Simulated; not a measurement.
Nudged elastic band run: Cl₄FH₃OW

Input file:

```yaml
crystal:
  periodic: [false, false, false]
  atoms:
    - { symbol: W, position_ang: [-0.199993, -0.414248, -0.254996] }
    - { symbol: Cl, position_ang: [0.104994, -0.432172, 2.05897] }
    - { symbol: Cl, position_ang: [2.08901, -0.664942, -0.495128] }
    - { symbol: Cl, position_ang: [0.092854, 1.897849, -0.397999] }
    - { symbol: O, position_ang: [-2.026018, -0.191508, 0.111269] }
    - { symbol: H, position_ang: [-2.608817, -0.067087, 0.883877] }
    - { symbol: Cl, position_ang: [-0.430917, -2.728166, -0.359435] }
    - { symbol: F, position_ang: [-0.518421, -0.394451, -2.108238] }
    - { symbol: H, position_ang: [1.873182, 2.736209, 2.000481] }
    - { symbol: H, position_ang: [2.238526, 2.675615, 2.674102] }
basis:
  gaussian: { orbitals: def2-SVP }
hamiltonian:
  xc: pbe
neb:
  order_check: false
  images: 9
  f_tol: 0.03
  max_iterations: 60
  final_atoms:
    - { symbol: W, position_ang: [0.1677174, 0.05674849, -0.73266487] }
    - { symbol: Cl, position_ang: [-0.54694635, 0.08143657, 3.83607065] }
    - { symbol: Cl, position_ang: [2.13368343, -0.73229838, -1.6801285] }
    - { symbol: Cl, position_ang: [-0.07791429, 2.21374758, -1.62530923] }
    - { symbol: O, position_ang: [-0.8464257, 0.60068451, 0.72917805] }
    - { symbol: H, position_ang: [-0.85108227, 0.32639642, 1.68322792] }
    - { symbol: Cl, position_ang: [0.06296638, -2.03952202, 0.32002061] }
    - { symbol: F, position_ang: [-0.71471043, -0.38554287, -2.35258805] }
    - { symbol: H, position_ang: [1.41597295, 0.99203435, -0.05706989] }
    - { symbol: H, position_ang: [-0.12886112, 1.30341434, 3.99216631] }
  initial_path:
    images:
      - { positions_ang: [[-0.199993, -0.414248, -0.254996], [0.104994, -0.432172, 2.05897], [2.08901, -0.664942, -0.495128], [0.092854, 1.897849, -0.397999], [-2.026018, -0.191508, 0.111269], [-2.608817, -0.067087, 0.883877], [-0.430917, -2.728166, -0.359435], [-0.518421, -0.394451, -2.108238], [1.873182, 2.736209, 2.000481], [2.238526, 2.675615, 2.674102]] }
      - { positions_ang: [[-0.16453678, -0.33045709, -0.20374019], [0.10093126, -0.34870396, 2.19499759], [2.14411658, -0.54406359, -0.41466712], [0.08291597, 1.99703014, -0.31524952], [-2.01291112, -0.14167116, 0.10454938], [-2.5397916, -0.06688933, 0.91372774], [-0.36245112, -2.65940113, -0.29018445], [-0.43378104, -0.3119811, -2.05604007], [1.771815, 2.45822069, 1.71916015], [2.02809285, 2.36501552, 2.46034947]] }
      - { positions_ang: [[-0.12908056, -0.24666619, -0.15248437], [0.09686852, -0.26523592, 2.33102519], [2.19922317, -0.42318517, -0.33420623], [0.07297793, 2.09621128, -0.23250005], [-1.99980423, -0.09183431, 0.09782976], [-2.4707662, -0.06669165, 0.94357848], [-0.29398524, -2.59063625, -0.2209339], [-0.34914109, -0.22951121, -2.00384213], [1.670448, 2.18023239, 1.43783931], [1.8176597, 2.05441603, 2.24659694]] }
      - { positions_ang: [[-0.09362434, -0.16287528, -0.10122856], [0.09280578, -0.18176788, 2.46705278], [2.25432975, -0.30230676, -0.25374535], [0.0630399, 2.19539242, -0.14975057], [-1.98669735, -0.04199747, 0.09111014], [-2.4017408, -0.06649398, 0.97342922], [-0.22551937, -2.52187138, -0.15168334], [-0.26450113, -0.14704131, -1.9516442], [1.569081, 1.90224408, 1.15651846], [1.60722655, 1.74381655, 2.03284441]] }
      - { positions_ang: [[-0.05816811, -0.07908437, -0.04997274], [0.08874304, -0.09829984, 2.60308038], [2.30943633, -0.18142835, -0.17328446], [0.05310186, 2.29457356, -0.06700109], [-1.97359046, 0.00783938, 0.08439052], [-2.3327154, -0.0662963, 1.00327997], [-0.15705349, -2.4531065, -0.08243279], [-0.17986118, -0.06457142, -1.89944627], [1.467714, 1.62425578, 0.87519762], [1.3967934, 1.43321706, 1.81909188]] }
      - { positions_ang: [[-0.02271189, 0.00470654, 0.00128307], [0.0846803, -0.0148318, 2.73910797], [2.36454292, -0.06054993, -0.09282358], [0.04316383, 2.3937547, 0.01574838], [-1.96048358, 0.05767622, 0.0776709], [-2.26369, -0.06609863, 1.03313071], [-0.08858761, -2.38434163, -0.01318224], [-0.09522122, 0.01789848, -1.84724834], [1.36634701, 1.34626747, 0.59387677], [1.18636025, 1.12261758, 1.60533935]] }
      - { positions_ang: [[0.01537397, 0.01511493, -0.14550652], [-0.04164503, 0.00442187, 2.95850051], [2.31837102, -0.19489962, -0.41028456], [0.0189482, 2.35775328, -0.31246314], [-1.737672, 0.16627788, 0.20797233], [-1.98116845, 0.01240038, 1.16315015], [-0.05827681, -2.31537771, 0.05345833], [-0.21911906, -0.06278979, -1.94831628], [1.3762722, 1.27542085, 0.46368744], [0.92331598, 1.15877693, 2.08270474]] }
      - { positions_ang: [[0.05345983, 0.02552332, -0.2922961], [-0.16797036, 0.02367555, 3.17789304], [2.27219912, -0.32924931, -0.72774555], [-0.00526742, 2.32175186, -0.64067466], [-1.51486043, 0.27487954, 0.33827376], [-1.69864691, 0.09089939, 1.29316959], [-0.02796602, -2.24641379, 0.1200989], [-0.34301691, -0.14347806, -2.04938422], [1.38619738, 1.20457423, 0.33349811], [0.6602717, 1.19493628, 2.56007013]] }
      - { positions_ang: [[0.09154568, 0.03593171, -0.43908569], [-0.29429569, 0.04292922, 3.39728558], [2.22602722, -0.463599, -1.04520653], [-0.02948304, 2.28575043, -0.96888618], [-1.29204885, 0.3834812, 0.46857519], [-1.41612536, 0.1693984, 1.42318903], [0.00234478, -2.17744986, 0.18673947], [-0.46691475, -0.22416633, -2.15045217], [1.39612257, 1.1337276, 0.20330877], [0.39722743, 1.23109564, 3.03743553]] }
      - { positions_ang: [[0.12963154, 0.0463401, -0.58587528], [-0.42062102, 0.0621829, 3.61667811], [2.17985533, -0.59794869, -1.36266751], [-0.05369867, 2.24974901, -1.29709771], [-1.06923728, 0.49208286, 0.59887662], [-1.13360381, 0.24789741, 1.55320848], [0.03265558, -2.10848594, 0.25338004], [-0.59081259, -0.3048546, -2.25152011], [1.40604776, 1.06288098, 0.07311944], [0.13418316, 1.26725499, 3.51480092]] }
      - { positions_ang: [[0.1677174, 0.05674849, -0.73266487], [-0.54694635, 0.08143657, 3.83607065], [2.13368343, -0.73229838, -1.6801285], [-0.07791429, 2.21374758, -1.62530923], [-0.8464257, 0.60068451, 0.72917805], [-0.85108227, 0.32639642, 1.68322792], [0.06296638, -2.03952202, 0.32002061], [-0.71471043, -0.38554287, -2.35258805], [1.41597295, 0.99203435, -0.05706989], [-0.12886112, 1.30341434, 3.99216631]] }
```

Run as:

```bash
$ dft run input.yaml --threads 4 --pin off --max-ram 5120MiB --backend cpu --events-out ev --progress --plain --runs-dir out
```

Output, in part (warnings, iteration lines):

```
NEB end point (image 0): max|allowed force component| = 6.578e-3 eV/Å (the criterion of neb.relax_end_points is 1.000e-2)
NEB end point (image 10): max|allowed force component| = 1.494e-2 eV/Å (the criterion of neb.relax_end_points is 1.000e-2)
NEB iter   1: max|band force component| = 7.606e0 eV/Å  barrier→ = 4.0071 eV  barrier← = 3.1900 eV  Δτ_max = 0.2000 Å  (680 SCF iters)
NEB iter   2: max|band force component| = 2.645e0 eV/Å  barrier→ = 2.4476 eV  barrier← = 1.6305 eV  Δτ_max = 0.2000 Å  (386 SCF iters)
NEB iter   3: max|band force component| = 3.158e0 eV/Å  barrier→ = 2.2113 eV  barrier← = 1.3942 eV  Δτ_max = 0.1008 Å  (371 SCF iters)
NEB iter   4: max|band force component| = 1.132e0 eV/Å  barrier→ = 1.7339 eV  barrier← = 0.9168 eV  Δτ_max = 0.2000 Å  (341 SCF iters)
NEB iter   5: max|band force component| = 1.130e0 eV/Å  barrier→ = 1.7720 eV  barrier← = 0.9549 eV  Δτ_max = 0.1035 Å  (346 SCF iters)
NEB iter   6: max|band force component| = 6.219e-1 eV/Å  barrier→ = 1.6466 eV  barrier← = 0.8295 eV  Δτ_max = 0.1013 Å  (339 SCF iters)
NEB iter   7: max|band force component| = 5.010e-1 eV/Å  barrier→ = 1.6471 eV  barrier← = 0.8300 eV  Δτ_max = 0.0996 Å  (343 SCF iters)
NEB iter   8: max|band force component| = 5.027e-1 eV/Å  barrier→ = 1.6474 eV  barrier← = 0.8303 eV  Δτ_max = 0.0990 Å  (329 SCF iters)
NEB iter   9: max|band force component| = 5.227e-1 eV/Å  barrier→ = 1.6290 eV  barrier← = 0.8119 eV  Δτ_max = 0.0501 Å  (321 SCF iters)
NEB iter  10: max|band force component| = 3.482e-1 eV/Å  barrier→ = 1.6062 eV  barrier← = 0.7891 eV  CI = image 5  Δτ_max = 0.0504 Å  (322 SCF iters)
NEB iter  11: max|band force component| = 3.096e-1 eV/Å  barrier→ = 1.5944 eV  barrier← = 0.7773 eV  CI = image 5  Δτ_max = 0.0505 Å  (317 SCF iters)
NEB iter  12: max|band force component| = 2.150e-1 eV/Å  barrier→ = 1.5698 eV  barrier← = 0.7527 eV  CI = image 5  Δτ_max = 0.0504 Å  (312 SCF iters)
NEB iter  13: max|band force component| = 2.545e-1 eV/Å  barrier→ = 1.5426 eV  barrier← = 0.7255 eV  CI = image 5  Δτ_max = 0.0252 Å  (311 SCF iters)
NEB iter  14: max|band force component| = 1.841e-1 eV/Å  barrier→ = 1.5293 eV  barrier← = 0.7122 eV  CI = image 5  Δτ_max = 0.0252 Å  (311 SCF iters)
NEB iter  15: max|band force component| = 1.912e-1 eV/Å  barrier→ = 1.5151 eV  barrier← = 0.6980 eV  CI = image 5  Δτ_max = 0.0252 Å  (312 SCF iters)
NEB iter  16: max|band force component| = 2.038e-1 eV/Å  barrier→ = 1.5021 eV  barrier← = 0.6850 eV  CI = image 5  Δτ_max = 0.0253 Å  (311 SCF iters)
NEB iter  17: max|band force component| = 2.114e-1 eV/Å  barrier→ = 1.4854 eV  barrier← = 0.6683 eV  CI = image 5  Δτ_max = 0.0502 Å  (310 SCF iters)
NEB iter  18: max|band force component| = 2.185e-1 eV/Å  barrier→ = 1.4509 eV  barrier← = 0.6338 eV  CI = image 5  Δτ_max = 0.0501 Å  (305 SCF iters)
NEB iter  19: max|band force component| = 2.573e-1 eV/Å  barrier→ = 1.4222 eV  barrier← = 0.6051 eV  CI = image 5  Δτ_max = 0.1001 Å  (308 SCF iters)
NEB iter  20: max|band force component| = 2.516e-1 eV/Å  barrier→ = 1.3464 eV  barrier← = 0.5293 eV  CI = image 5  Δτ_max = 0.0505 Å  (330 SCF iters)
NEB iter  21: max|band force component| = 2.882e-1 eV/Å  barrier→ = 1.3164 eV  barrier← = 0.4993 eV  CI = image 5  Δτ_max = 0.0498 Å  (308 SCF iters)
NEB iter  22: max|band force component| = 3.027e-1 eV/Å  barrier→ = 1.2856 eV  barrier← = 0.4685 eV  CI = image 5  Δτ_max = 0.0503 Å  (308 SCF iters)
NEB iter  23: max|band force component| = 2.682e-1 eV/Å  barrier→ = 1.2447 eV  barrier← = 0.4276 eV  CI = image 5  Δτ_max = 0.1014 Å  (308 SCF iters)
NEB iter  24: max|band force component| = 2.613e-1 eV/Å  barrier→ = 1.1707 eV  barrier← = 0.3536 eV  CI = image 5  Δτ_max = 0.1009 Å  (318 SCF iters)
NEB iter  25: max|band force component| = 2.727e-1 eV/Å  barrier→ = 1.1176 eV  barrier← = 0.3005 eV  CI = image 5  Δτ_max = 0.1021 Å  (319 SCF iters)
NEB iter  26: max|band force component| = 2.487e-1 eV/Å  barrier→ = 1.0848 eV  barrier← = 0.2677 eV  CI = image 5  Δτ_max = 0.1008 Å  (330 SCF iters)
NEB iter  27: max|band force component| = 1.651e-1 eV/Å  barrier→ = 1.0809 eV  barrier← = 0.2638 eV  CI = image 5  Δτ_max = 0.0999 Å  (314 SCF iters)
NEB iter  28: max|band force component| = 3.573e-1 eV/Å  barrier→ = 1.0799 eV  barrier← = 0.2628 eV  CI = image 5  Δτ_max = 0.0507 Å  (320 SCF iters)
NEB iter  29: max|band force component| = 3.201e-1 eV/Å  barrier→ = 1.0768 eV  barrier← = 0.2597 eV  CI = image 5  Δτ_max = 0.0502 Å  (311 SCF iters)
NEB iter  30: max|band force component| = 8.174e-2 eV/Å  barrier→ = 1.0763 eV  barrier← = 0.2592 eV  CI = image 5  Δτ_max = 0.0993 Å  (309 SCF iters)
NEB iter  31: max|band force component| = 2.011e-1 eV/Å  barrier→ = 1.0899 eV  barrier← = 0.2728 eV  CI = image 5  Δτ_max = 0.0500 Å  (322 SCF iters)
NEB iter  32: max|band force component| = 1.702e-1 eV/Å  barrier→ = 1.0899 eV  barrier← = 0.2728 eV  CI = image 5  Δτ_max = 0.0512 Å  (308 SCF iters)
NEB iter  33: max|band force component| = 1.587e-1 eV/Å  barrier→ = 1.0886 eV  barrier← = 0.2715 eV  CI = image 5  Δτ_max = 0.0501 Å  (309 SCF iters)
NEB iter  34: max|band force component| = 1.268e-1 eV/Å  barrier→ = 1.0952 eV  barrier← = 0.2781 eV  CI = image 5  Δτ_max = 0.0501 Å  (309 SCF iters)
NEB iter  35: max|band force component| = 1.058e-1 eV/Å  barrier→ = 1.0961 eV  barrier← = 0.2790 eV  CI = image 5  Δτ_max = 0.0503 Å  (311 SCF iters)
NEB iter  36: max|band force component| = 1.097e-1 eV/Å  barrier→ = 1.0960 eV  barrier← = 0.2789 eV  CI = image 5  Δτ_max = 0.0250 Å  (310 SCF iters)
NEB iter  37: max|band force component| = 1.145e-1 eV/Å  barrier→ = 1.0939 eV  barrier← = 0.2768 eV  CI = image 5  Δτ_max = 0.0125 Å  (309 SCF iters)
NEB iter  38: max|band force component| = 1.059e-1 eV/Å  barrier→ = 1.0945 eV  barrier← = 0.2773 eV  CI = image 5  Δτ_max = 0.0125 Å  (312 SCF iters)
NEB iter  39: max|band force component| = 7.968e-2 eV/Å  barrier→ = 1.0953 eV  barrier← = 0.2782 eV  CI = image 5  Δτ_max = 0.0125 Å  (316 SCF iters)
NEB iter  40: max|band force component| = 8.226e-2 eV/Å  barrier→ = 1.0943 eV  barrier← = 0.2772 eV  CI = image 5  Δτ_max = 0.0250 Å  (313 SCF iters)
NEB iter  41: max|band force component| = 7.607e-2 eV/Å  barrier→ = 1.0949 eV  barrier← = 0.2778 eV  CI = image 5  Δτ_max = 0.0251 Å  (301 SCF iters)
NEB iter  42: max|band force component| = 7.434e-2 eV/Å  barrier→ = 1.0958 eV  barrier← = 0.2787 eV  CI = image 5  Δτ_max = 0.0250 Å  (300 SCF iters)
NEB iter  43: max|band force component| = 9.115e-2 eV/Å  barrier→ = 1.0967 eV  barrier← = 0.2796 eV  CI = image 5  Δτ_max = 0.0125 Å  (316 SCF iters)
NEB iter  44: max|band force component| = 7.837e-2 eV/Å  barrier→ = 1.0970 eV  barrier← = 0.2799 eV  CI = image 5  Δτ_max = 0.0125 Å  (308 SCF iters)
NEB iter  45: max|band force component| = 6.340e-2 eV/Å  barrier→ = 1.0975 eV  barrier← = 0.2804 eV  CI = image 5  Δτ_max = 0.0125 Å  (313 SCF iters)
NEB iter  46: max|band force component| = 4.675e-2 eV/Å  barrier→ = 1.0980 eV  barrier← = 0.2809 eV  CI = image 5  Δτ_max = 0.0125 Å  (315 SCF iters)
NEB iter  47: max|band force component| = 5.750e-2 eV/Å  barrier→ = 1.0985 eV  barrier← = 0.2814 eV  CI = image 5  Δτ_max = 0.0063 Å  (306 SCF iters)
NEB iter  48: max|band force component| = 4.987e-2 eV/Å  barrier→ = 1.0988 eV  barrier← = 0.2817 eV  CI = image 5  Δτ_max = 0.0063 Å  (297 SCF iters)
NEB iter  49: max|band force component| = 5.680e-2 eV/Å  barrier→ = 1.0990 eV  barrier← = 0.2819 eV  CI = image 5  Δτ_max = 0.0063 Å  (308 SCF iters)
NEB iter  50: max|band force component| = 7.440e-2 eV/Å  barrier→ = 1.0992 eV  barrier← = 0.2821 eV  CI = image 5  Δτ_max = 0.0125 Å  (306 SCF iters)
NEB iter  51: max|band force component| = 9.376e-2 eV/Å  barrier→ = 1.0993 eV  barrier← = 0.2822 eV  CI = image 5  Δτ_max = 0.0250 Å  (314 SCF iters)
NEB iter  52: max|band force component| = 1.134e-1 eV/Å  barrier→ = 1.0993 eV  barrier← = 0.2822 eV  CI = image 5  Δτ_max = 0.0250 Å  (312 SCF iters)
NEB iter  53: max|band force component| = 1.262e-1 eV/Å  barrier→ = 1.0992 eV  barrier← = 0.2821 eV  CI = image 5  Δτ_max = 0.0250 Å  (310 SCF iters)
NEB iter  54: max|band force component| = 1.334e-1 eV/Å  barrier→ = 1.0992 eV  barrier← = 0.2821 eV  CI = image 5  Δτ_max = 0.0250 Å  (313 SCF iters)
NEB iter  55: max|band force component| = 1.208e-1 eV/Å  barrier→ = 1.0992 eV  barrier← = 0.2821 eV  CI = image 5  Δτ_max = 0.0250 Å  (316 SCF iters)
NEB iter  56: max|band force component| = 1.110e-1 eV/Å  barrier→ = 1.0992 eV  barrier← = 0.2821 eV  CI = image 5  Δτ_max = 0.0502 Å  (316 SCF iters)
NEB iter  57: max|band force component| = 6.185e-2 eV/Å  barrier→ = 1.0992 eV  barrier← = 0.2821 eV  CI = image 5  Δτ_max = 0.1006 Å  (315 SCF iters)
NEB iter  58: max|band force component| = 1.215e-1 eV/Å  barrier→ = 1.0992 eV  barrier← = 0.2821 eV  CI = image 5  Δτ_max = 0.0501 Å  (325 SCF iters)
NEB iter  59: max|band force component| = 1.659e-1 eV/Å  barrier→ = 1.0992 eV  barrier← = 0.2821 eV  CI = image 5  Δτ_max = 0.0250 Å  (310 SCF iters)
NEB iter  60: max|band force component| = 1.747e-1 eV/Å  barrier→ = 1.0992 eV  barrier← = 0.2821 eV  CI = image 5  Δτ_max = 0.0125 Å  (311 SCF iters)
Error: NEB band did not converge after 60 iterations: max|band force component| = 1.75e-1 eV/Å (threshold 3.0e-2); raise `neb.max_iterations` in a new run, which can start from the last band evaluated (`neb.initial_path`, with `crystal.atoms` and `neb.final_atoms` set to its first and last images), …
```

The run ended unconverged. The band didn't meet its force threshold, so its energies are provisional: the largest band force was still 0.17 eV/Å, and over the last iterations the top stayed at 1.10 eV. Inner images lie below an end point, which means an intermediate or an end that isn't the lowest structure nearby. The orbitals stay closed-shell, which can raise the energy where a bond breaks towards radicals; this wasn't checked here.

Final band (atoms are numbered from 1 in the order of the input):

```csv
image,path coordinate (Å),energy (eV),W1–Cl2 (Å),H9–H10 (Å),W1–H9 (Å)
0,0.00,0.00,2.33,0.77,4.39
1,1.19,0.00,2.34,0.77,5.11
2,2.38,0.01,2.34,0.77,4.26
3,3.57,0.23,2.38,0.77,3.49
4,4.76,0.93,2.49,0.77,2.64
5,5.95,1.10,2.91,1.01,1.81
6,7.53,0.81,3.83,1.38,1.74
7,9.11,0.80,4.16,1.83,1.74
8,10.68,0.80,4.50,3.16,1.71
9,12.26,0.78,4.71,4.56,1.71
10,13.84,0.82,4.62,4.35,1.70
```

Run time: 9.2 min on 4 threads of AMD EPYC 9R45 96-Core Processor (Zen 5) (shared host), peak memory 0.28 GiB.
